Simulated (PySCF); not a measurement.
## What settings do to a single point of At(CH3)2Cl

The sound run of At(CH3)2Cl (singlet) uses PySCF 2.14.0, RKS BP86, At def2-SVP with ECP60, C def2-SVP, H def2-SVP, Cl def2-SVP; non-relativistic Hamiltonian with scalar-relativistic core potentials where named; density fitting; no spin-orbit coupling, grid (50, 194), threshold 1e-8 Eh and 55 cycles, at the relaxed geometry:

```xyz
10

At   -0.2555    0.3225   -0.0168
C     2.0159    0.3903   -0.2387
H     2.2350    0.7540   -1.2577
H     2.4035    1.0553    0.5525
H     2.2513   -0.6787   -0.0834
C    -0.3008    2.6774   -0.3840
H     0.1018    2.8892   -1.3919
H    -1.3658    2.9728   -0.3188
H     0.2913    3.1759    0.4059
Cl    0.1488   -2.3579    0.3604
```

There At1 has a Mulliken charge of 0.49 e and the dipole about the centre of mass is 5.64 D. Each run below changes one thing and starts from free metal ions and neutral atoms unless it says otherwise; with 55 cycles, smearing, a level shift and second-order steps follow where DIIS fails, and their cycles count. Energy shifts count from the sound run.

```json
{"change": "all coordinates × 0.94", "outcome": "converged", "cycles": "10", "energy shift (eV)": "0.86", "largest force component (eV/Å)": "2.47", "charge on At1 (e)": "0.51", "dipole about the centre of mass (D)": "5.17"}
```

One further run converged with energy shift (eV) -0.0096, largest force component (eV/Å) 0.04, charge on At1 (e) 0.49, dipole about the centre of mass (D) 5.63. Which change was it?
A. spin (2S) set to 1, limit 93 cycles
B. start from the bare core Hamiltonian, limit 68 cycles
C. grid (40, 110)

C.

And the other changes listed?


| change | outcome | cycles | energy shift (eV) | largest force component (eV/Å) | charge on At1 (e) | dipole about the centre of mass (D) |
| --- | --- | --- | --- | --- | --- | --- |
| start from the bare core Hamiltonian, limit 68 cycles | converged | 17 | 0.0000 | 0.01 | 0.49 | 5.64 |
| spin (2S) set to 1, limit 93 cycles | refused | – | – | – | – | – |

Forces carry noise of the integration grid, about 0.01 to 0.03 eV/Å.

Run times: 5 of the runs behind this (PySCF; inputs of 10 atoms) took 3.2 to 53 s of wall time each (median 5.2 s), on 2 threads of Arm Neoverse V2. The hosts were shared with other jobs.
